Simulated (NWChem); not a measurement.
```tsv
	SMILES	formula	geometry optimised at
A	[OH][GeH]([Cl])[Cl]	GeH2OCl2	PBE-D3(BJ)/def2-SVP
B	[OH][SnH2][Br]	SnH3OBr	PBE0/def2-SVP
C	[F][Mg][Br]	MgBrF	PBE0/def2-SVP
D	[OH][Be][I]	BeHOI	PBE-D3(BJ)/def2-SVP
```

Problem. Rank by dipole moment, lowest first, as NWChem gives it at PBE/def2-SVP; def2 core potentials past Kr. Flexible species stand in one conformer each, which need not be the lowest.

Solution. C (0.34 D), A (0.69 D), B (1.66 D), D (2.25 D)
